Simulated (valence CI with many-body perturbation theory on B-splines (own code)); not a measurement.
**Fm60+: E2, M1 decay**

Method: configuration interaction combined with many-body perturbation theory (CI+MBPT): four valence electrons over a frozen Dirac-Fock core [Kr], radial functions for each j: 9 s, 9 p, 10 d, 8 f, 5 g, 3 h, 1 i, with the one-electron correlation potential Σ1 (screened to all orders), the two-electron term Σ2, the three-electron term Σ3, Breit, model QED; selected single and double excitations, second order for the rest (own B-spline code, finite nucleus).

No measured spectrum was set against this ion. As an estimate, large intervals hold to a few tenths of a per cent, small ones and those within an open d or f shell to about a per cent. The list stops below the first excitations out of the core. Only levels of the ground parity were solved; by the run's estimate the other parity begins above the list, which can be wrong where configurations are misplaced.

Lines 1 to 36 of 36 in falling wavelength, among levels below 1696800 cm⁻¹, chosen from the decays that carry over 1 % of a level's rate. Wavelengths and rates use the calculated energies. Electric multipoles are in the length gauge, E1 and E2 with the static RPA response of the core. Weak lines are less certain than strong ones. Lines between different terms over intervals too small for the method are left out, as are lines whose strength nearly cancels. The highest levels of a list are the least certain. Branching is blank where the lifetime is uncertain.

Levels are named by their leading jj configuration (3d3/2^4 stands for four electrons in 3d with j = 3/2), which in mixed levels can hold well under half, so a name can repeat and another be missing. Letters in brackets count levels of one name in rising energy.

| λ vac (Å) | Upper | Lower | Type | A (s⁻¹) | Branch % |
| --- | --- | --- | --- | --- | --- |
| 7337 | (4d3/2^3 4d5/2) J=3 | (4d3/2^3 4d5/2) J=2 | M1 | 2.19e+01 |  |
| 5801 | (4d3/2^2 4d5/2^2) J=6 | (4d3/2^2 4d5/2^2) J=5 | M1 | 3.26e+01 |  |
| 3177 | (4d3/2^3 4d5/2) J=3 | (4d3/2^3 4d5/2) J=4 | M1 | 2.03e+02 |  |
| 1270 | (4d3/2^3 4d5/2) J=2 | (4d3/2^3 4d5/2) J=1 | M1 | 4.80e+03 | 29.0 |
| 1129 | (4d3/2^2 4d5/2^2) J=2 [d] | (4d3/2^2 4d5/2^2) J=2 [c] | M1 | 4.98e+03 | 1.6 |
| 456.5 | (4d3/2^2 4d5/2^2) J=2 [d] | (4d3/2^2 4d5/2^2) J=3 [a] | M1 | 5.89e+03 | 1.8 |
| 160.5 | (4d3/2^2 4d5/2^2) J=2 [a] | (4d3/2^3 4d5/2) J=3 | M1 | 2.30e+05 | 2.0 |
| 157.0 | (4d3/2^2 4d5/2^2) J=2 [a] | (4d3/2^3 4d5/2) J=2 | M1 | 1.84e+06 | 16.0 |
| 155.3 | (4d3/2^2 4d5/2^2) J=4 [a] | (4d3/2^3 4d5/2) J=3 | M1 | 7.32e+05 | 10.3 |
| 153.6 | (4d3/2^2 4d5/2^2) J=3 [a] | (4d3/2^3 4d5/2) J=3 | M1 | 4.11e+06 | 58.3 |
| 150.5 | (4d3/2^2 4d5/2^2) J=3 [a] | (4d3/2^3 4d5/2) J=2 | M1 | 2.88e+06 | 40.9 |
| 148.1 | (4d3/2^2 4d5/2^2) J=4 [a] | (4d3/2^3 4d5/2) J=4 | M1 | 6.36e+06 | 89.6 |
| 147.9 | (4d3/2^3 4d5/2) J=1 | (4d3/2^4) J=0 | M1 | 7.07e+06 | 100.0 |
| 142.5 | (4d3/2^2 4d5/2^2) J=5 | (4d3/2^3 4d5/2) J=4 | M1 | 3.36e+06 | 99.9 |
| 141.7 | (4d3/2^2 4d5/2^2) J=3 [b] | (4d3/2^3 4d5/2) J=3 | M1 | 1.02e+06 | 23.8 |
| 141.0 | (4d3/2^2 4d5/2^2) J=1 | (4d3/2^3 4d5/2) J=2 | M1 | 6.15e+06 | 99.6 |
| 140.0 | (4d3/2^2 4d5/2^2) J=4 [b] | (4d3/2^3 4d5/2) J=3 | M1 | 1.30e+06 | 97.6 |
| 139.8 | (4d3/2^2 4d5/2^2) J=2 [a] | (4d3/2^3 4d5/2) J=1 | M1 | 9.43e+06 | 82.0 |
| 139.1 | (4d3/2^2 4d5/2^2) J=6 | (4d3/2^3 4d5/2) J=4 | E2 | 2.84e+03 |  |
| 139.1 | (4d3/2^2 4d5/2^2) J=0 | (4d3/2^3 4d5/2) J=1 | M1 | 1.49e+07 | 100.0 |
| 139.0 | (4d3/2^2 4d5/2^2) J=3 [b] | (4d3/2^3 4d5/2) J=2 | M1 | 1.05e+05 | 2.4 |
| 138.6 | (4d3/2^2 4d5/2^2) J=2 [b] | (4d3/2^3 4d5/2) J=3 | M1 | 4.65e+04 | 2.2 |
| 136.1 | (4d3/2^2 4d5/2^2) J=2 [b] | (4d3/2^3 4d5/2) J=2 | M1 | 1.82e+06 | 87.2 |
| 135.6 | (4d3/2^2 4d5/2^2) J=3 [b] | (4d3/2^3 4d5/2) J=4 | M1 | 3.15e+06 | 73.5 |
| 134.1 | (4d3/2^2 4d5/2^2) J=4 [b] | (4d3/2^3 4d5/2) J=4 | M1 | 1.82e+04 | 1.4 |
| 132.5 | (4d3/2^3 4d5/2) J=2 | (4d3/2^4) J=0 | E2 | 1.18e+04 | 71.0 |
| 128.0 | (4d3/2^2 4d5/2^2) J=2 [c] | (4d3/2^3 4d5/2) J=3 | M1 | 4.99e+06 | 74.4 |
| 125.8 | (4d3/2^2 4d5/2^2) J=2 [c] | (4d3/2^3 4d5/2) J=2 | M1 | 1.67e+06 | 24.9 |
| 124.2 | (4d3/2^2 4d5/2^2) J=4 [c] | (4d3/2^3 4d5/2) J=3 | M1 | 1.80e+06 | 98.3 |
| 122.9 | (4d3/2^2 4d5/2^2) J=2 [b] | (4d3/2^3 4d5/2) J=1 | M1 | 1.91e+05 | 9.1 |
| 114.9 | (4d3/2^2 4d5/2^2) J=2 [d] | (4d3/2^3 4d5/2) J=3 | M1 | 8.26e+04 | 25.7 |
| 114.9 | (4d3/2^2 4d5/2^2) J=2 [d] | (4d3/2^3 4d5/2) J=3 | E2 | 1.68e+04 | 5.2 |
| 113.2 | (4d3/2^2 4d5/2^2) J=2 [d] | (4d3/2^3 4d5/2) J=2 | M1 | 1.84e+05 | 57.1 |
| 113.2 | (4d3/2^2 4d5/2^2) J=2 [d] | (4d3/2^3 4d5/2) J=2 | E2 | 5.96e+03 | 1.9 |
| 103.9 | (4d3/2^2 4d5/2^2) J=2 [d] | (4d3/2^3 4d5/2) J=1 | M1 | 9.96e+03 | 3.1 |
| 61.03 | (4d3/2^2 4d5/2^2) J=2 [d] | (4d3/2^4) J=0 | E2 | 4.80e+03 | 1.5 |

The calculation behind this took 1.9 min of wall time on one thread of Arm Neoverse V1. The host was shared with other jobs, which can slow a run.
